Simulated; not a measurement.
```yaml
crystal:
  periodic: [false, false, false]
  atoms:
    - {symbol: C, position_ang: [-1.687152, 0.684007, -0.715952]}
    - {symbol: C, position_ang: [-0.233114, 1.082588, -0.490781]}
    - {symbol: In, position_ang: [0.942115, -0.450968, 0.425923]}
    - {symbol: O, position_ang: [1.112485, -0.697415, 2.397360]}
    - {symbol: O, position_ang: [1.971086, -1.825965, -0.587363]}
    - {symbol: H, position_ang: [-2.243098, 1.502028, -1.184700]}
    - {symbol: H, position_ang: [-2.196394, 0.443425, 0.220066]}
    - {symbol: H, position_ang: [-1.777714, -0.184293, -1.372655]}
    - {symbol: H, position_ang: [-0.161988, 1.959020, 0.156189]}
    - {symbol: H, position_ang: [0.257259, 1.330158, -1.434116]}
    - {symbol: H, position_ang: [1.661810, -1.443822, 2.646426]}
    - {symbol: H, position_ang: [2.431502, -2.453864, -0.026398]}
basis:
  gaussian: {orbitals: def2-SVP, fitting: {mean_field: def2-universal-jkfit}}
total_charge: -2
hamiltonian: {xc: {name: CAM-B3LYP}, dispersion: d3bj}
```

```sh
$ dft run in.yaml --threads 4 --pin off --events-out ev --progress --plain --max-ram 10444MiB
```

It prints (some lines left out):

```
Functional definition: CAM-B3LYP
648 factors; integrals over basis functions are off by at most 2.4e-1 eV
648 factors; integrals over basis functions are off by at most 5.4e-7 eV
mean field evaluation 1: about -11438.2739 eV, gradient 3.3e1 eV
mean field evaluation 2: about -11436.8608 eV, gradient 4.7e1 eV
mean field evaluation 4: about -11440.8605 eV, gradient 2.4e0 eV
mean field evaluation 8: about -11440.8808 eV, gradient 1.5e-1 eV
mean field evaluation 16: about -11440.8820 eV, gradient 3.2e-4 eV
mean field -11440.88200877 eV, -420.4446589139 hartree, gradient 8.2e-5 eV, S^2 0.000000; 0 other end points of the search recorded, 0 dependent functions left out
reference -11440.88216324 eV, -420.4446645905 hartree; 29, 29 occupied and 88, 88 virtual orbitals, 648 factors
Total energy: -11441.06236735 eV, -420.4512869697 hartree
```

What is wrong with this run?

The charge is far from anything that the molecule holds. The calculation finished and met its thresholds. The result belongs to that input, not to the molecule as meant.
